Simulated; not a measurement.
Reactions of C2H6GeSe, SMILES `C=C[Se][GeH3]`.

Computed with an electronic-structure code on PBE0-D4/def2-TZVP structures; ΔE is electronic, products minus reactants. CCSD(T)/CBS adds triple-zeta CCSD(T) − MP2 to the extrapolated MP2 energy (def2 sets, frozen cores). This one scheme is used for every species. Functionals use def2-TZVPP. def2 core potentials past Kr. For Br, Ga, Ge, I, Se, Sn outer-core shells are correlated without core-valence functions, which leaves a few kJ/mol of doubt a bond. Scalar relativity is left out up to krypton. Each species was taken in one conformer, which may not be the lowest.

```
                                                                                         reaction  CCSD(T)/CBS(def2) (kcal/mol)
                                             `C=C[Se][GeH3]` + `C#CO` → `C#COC=C` + `[GeH3][SeH]`                           4.9
            `C=C[Se][GeH3]` + `O[SiH2]S[SiH2][SiH3]` → `[SiH3][SiH2][S][GeH3]` + `C=C[Se][SiH2]O`                           1.9
                                    `C=C[Se][GeH3]` + `N=C(F)C=O` → `O=C[Se][GeH3]` + `C=CC(=N)F`                         -14.5
`C=C[Se][GeH3]` + `[CH3][Sn]([CH3])([CH3])[Br]` → `C=C[Se][Sn]([CH3])([CH3])[CH3]` + `[GeH3][Br]`                             ?
                                                    `C=C[Se][GeH3]` + ethane → `C=C[Se]CC` + GeH₄                             ?
                                    `C=C[Se][GeH3]` + `CC(C)(C)C` → `C[Se][GeH3]` + `C=CC(C)(C)C`                           0.0
                                  `C=C[Se][GeH3]` + `C=[N][GeH3]` → `[GeH3][Se][GeH3]` + `C=CN=C`                             ?
                        `C=C[Se][GeH3]` + `C=C[CH2][GaH][Cl]` → `C=CC[Se]C=C` + `[Cl][GaH][GeH3]`                          11.1
                          `C=C[Se][GeH3]` + `CB(Cl)[SiH2]O` → `C[B](Cl)[GeH3]` + `C=C[Se][SiH2]O`                          -8.1
                                    `C=C[Se][GeH3]` + `O[SiH2]I` → `C=C[SiH](O)I` + `[GeH3][SeH]`                         -11.8
```

Fill in the missing values. (An estimate is asked.)

The calculation gave: `C=C[Se][GeH3]` + `[CH3][Sn]([CH3])([CH3])[Br]` → `C=C[Se][Sn]([CH3])([CH3])[CH3]` + `[GeH3][Br]`: +3.7 kcal/mol; `C=C[Se][GeH3]` + ethane → `C=C[Se]CC` + GeH₄: +21.0 kcal/mol; `C=C[Se][GeH3]` + `C=[N][GeH3]` → `[GeH3][Se][GeH3]` + `C=CN=C`: -18.3 kcal/mol.

Largest T1 diagnostic: 0.015, for `N=C(F)C=O`.

Wall times of runs on species here (5 to 19 atoms): PBE0-D4/def2-TZVPP single point (29 runs), 0.45 to 16 s each on 2 to 4 threads, plus one NVIDIA H100 GPU for 6 of the runs; PBE0-D4/def2-TZVP relaxation (29 runs), 2.5 s to 4.2 min each on 2 to 4 threads, plus one NVIDIA H100 GPU for 6 of the runs; CCSD(T)/def2-TZVPP single point (29 runs), 2.7 s to 16 min each on 2 to 4 threads, plus one NVIDIA H100 GPU for 6 of the runs; PBE0-D4/def2-TZVP vibrational analysis (18 runs), 10 s to 3.9 min each on 2 to 4 threads, plus one NVIDIA H100 GPU for one of the runs. They ran on various AMD EPYC, Arm Neoverse and Intel Xeon processors (where recorded). Some hosts and some GPUs were shared, and the program was a development build.
